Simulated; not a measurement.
Species: AlNOH6, charge 0, singlet. AlNOH6 (SMILES N.[OH][AlH2]).
B3LYP-D3(BJ)/def2-TZVP minimum from the program:
```xyz
9

Al    -0.4443    -0.2259     0.5379
H      0.2179    -1.0461     1.7349
H     -1.9527    -0.5637     0.1448
O      0.1121     1.4030     0.2727
H     -0.1185     2.1555     0.8157
N      0.6146    -0.8643    -1.1012
H      1.0486    -0.0045    -1.4328
H      0.0365    -1.2441    -1.8438
H      1.3450    -1.5350    -0.8852
```
Charge 0, spin multiplicity 1.

Atomisation energy term by term, kcal/mol (programs: the program). Radicals and triplets start from unrestricted determinants; spin-orbit coupling is neglected. Cores are frozen in correlated methods. Rows without X2C or -DK are non-relativistic. CBS(X,Y): correlation extrapolated as X^-3, Hartree-Fock from the larger set. A bracket is a step between two methods taken in the basis named. 'core' is core correlation in cc-pwCVTZ (1s frozen past Ne), 'X2C' scalar relativity in cc-pVTZ-DK, both at CCSD(T). Where a partner has so few electrons that a lower coupled-cluster level is exact, that level stands in.

```json
[
 {"term": "Hartree-Fock", "basis": "cc-pV(Q+d)Z", "kcal/mol": "492.67"},
 {"term": "CCSD correlation", "basis": "CBS(cc-pV(T+d)Z,cc-pV(Q+d)Z)", "kcal/mol": "191.84"},
 {"term": "(T)", "basis": "CBS(cc-pV(T+d)Z,cc-pV(Q+d)Z)", "kcal/mol": "9.11"},
 {"term": "CCSDT(Q) - CCSD(T)", "basis": "cc-pV(D+d)Z", "kcal/mol": "0.62"},
 {"term": "core correlation", "basis": "cc-pwCVTZ", "kcal/mol": "0.56"},
 {"term": "scalar relativity", "basis": "X2C, cc-pVTZ-DK", "kcal/mol": "-1.11"},
 {"term": "sum: De", "basis": "", "kcal/mol": "693.7"}
]
```
